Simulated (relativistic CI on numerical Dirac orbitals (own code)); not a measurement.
Sensitivity of the levels of Lv⁴²⁺ to α and to the nuclear radius

Method of calculation: Dirac-Coulomb-Breit CI, orbitals from a KLI potential per configuration, derivatives by finite differences, unscaled Slater integrals, QED left out (own radial code, finite nucleus).

CI space (outside the closed core [Kr] 4d10 4f14): 5s2.5p6.5d6, 5s2.5p6.5d5.5f, 5s2.5p4.5d8, 5s2.5p6.5d5.6s, 5s.5p6.5d7, 5s2.5p6.5d4.6s2, 5p6.5d8, 5s.5p6.5d5.6s2. Levels of other configurations are missing.

With x = (α/α₀)² − 1 an excitation energy changes as ω = ω₀ + qx; K = 2q/ω₀ is the relative enhancement. Terms are leading LS components, so labels can repeat. The field-shift factor is F = δν/δ⟨r²⟩ for the transition from the lowest level.

Lowest level 5s2.5p6.5d6 3F_4.

| Level | ω₀ (cm⁻¹) | q (cm⁻¹) | K | F (GHz/fm²) |
| --- | --- | --- | --- | --- |
| 5s2.5p6.5d6 3P_2 | 20551 | 2043 | 0.199 | -3.44 |
| 5s2.5p6.5d6 3P_0 | 74650 | 7681 | 0.206 | 12.5 |
| 5s2.5p6.5d6 5D_3 | 366744 | 398100 | 2.17 | 213 |
| 5s2.5p6.5d6 5D_4 | 370187 | 394200 | 2.13 | 214 |
| 5s2.5p6.5d6 5D_1 | 378988 | 397800 | 2.1 | 217 |
| 5s2.5p6.5d6 3G_5 | 396964 | 393500 | 1.98 | 216 |
| 5s2.5p6.5d6 3H_6 | 400201 | 392700 | 1.96 | 217 |
| 5s2.5p6.5d6 3F_2 | 412476 | 396100 | 1.92 | 209 |
| 5s2.5p6.5d6 3D_3 | 418672 | 395400 | 1.89 | 223 |
| 5s2.5p6.5d6 3P_0 | 439898 | 393000 | 1.79 | 228 |
| 5s2.5p6.5d6 3P_1 | 456306 | 398500 | 1.75 | 223 |
| 5s2.5p6.5d6 1G_4 | 460425 | 397400 | 1.73 | 224 |
| 5s2.5p6.5d6 1D_2 | 461612 | 401100 | 1.74 | 228 |
| 5s2.5p6.5d6 3F_3 | 462661 | 395200 | 1.71 | 223 |
| 5s2.5p6.5d6 5D_2 | 748890 | 794700 | 2.12 | 420 |
| 5s2.5p6.5d6 5D_0 | 754714 | 790900 | 2.1 | 436 |
| 5s2.5p6.5d6 3H_4 | 769340 | 790900 | 2.06 | 426 |
| 5s2.5p6.5d6 5D_3 | 774949 | 790000 | 2.04 | 428 |
| 5s2.5p6.5d6 3H_5 | 784939 | 790700 | 2.01 | 431 |
| 5s2.5p6.5d6 1I_6 | 797933 | 788800 | 1.98 | 434 |
| 5s2.5p6.5d6 3F_3 | 801298 | 792200 | 1.98 | 438 |
| 5s2.5p6.5d6 3D_1 | 801452 | 789000 | 1.97 | 432 |
| 5s2.5p6.5d6 1G_4 | 813892 | 788200 | 1.94 | 440 |

At this charge energies of transitions that change n are usually good to better than 1 %, and those within a shell (Δn = 0) to a few per cent.
